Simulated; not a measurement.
`F[C]1=C[CH2][AlH]1` and `F[C]1=C([SiH3])[CH2][AlH]1` differ in one atom or group.

PBE0-D4/def2-TZVP geometries, multiplicity 1.

```csv
property,`F[C]1=C[CH2][AlH]1`
HOMO–LUMO gap (B3LYP/def2-TZVPP) / eV,5.36
HOMO energy (B3LYP/def2-TZVPP) / eV,-7.06
HOMO–LUMO gap (ωB97M-V/def2-TZVPP) / eV,9.64
LUMO energy (B3LYP/def2-TZVPP) / eV,-1.71
LUMO energy (PBE0/def2-TZVPP) / eV,-1.49
HOMO energy (ωB97M-V/def2-TZVPP) / eV,-9.48
```

Question: Give the same properties after the change, and the shifts. (Best estimate.)

Answer: the program gave:
| property | `F[C]1=C([SiH3])[CH2][AlH]1` | shift |
| --- | --- | --- |
| HOMO–LUMO gap (B3LYP/def2-TZVPP) / eV | 5.25 | -0.11 |
| HOMO energy (B3LYP/def2-TZVPP) / eV | -7.18 | -0.12 |
| HOMO–LUMO gap (ωB97M-V/def2-TZVPP) / eV | 9.49 | -0.15 |
| LUMO energy (B3LYP/def2-TZVPP) / eV | -1.93 | -0.22 |
| LUMO energy (PBE0/def2-TZVPP) / eV | -1.73 | -0.24 |
| HOMO energy (ωB97M-V/def2-TZVPP) / eV | -9.54 | -0.06 |

With PBE0 the HOMO falls by 0.11 eV and the LUMO falls by 0.24 eV, so the gap narrows by about 0.13 eV. PBE moves the HOMO by -0.07 eV and ωB97M-V by -0.06 eV.

B3LYP here is the variant with VWN-RPA as its local correlation; programs differ in this.

Positive LUMOs are unbound, so they and the gaps depend on the basis.

Wall times of runs on species here (9 to 12 atoms): PBE0-D4/def2-TZVPP single point (2 runs), 4.1 to 4.2 s each on 2 to 4 threads; PBE0-D4/def2-TZVP vibrational analysis, 3.2 min on 2 threads. They ran on Arm Neoverse V1 or Arm Neoverse V2. The hosts were shared, so the times are rough. The program was a development build.
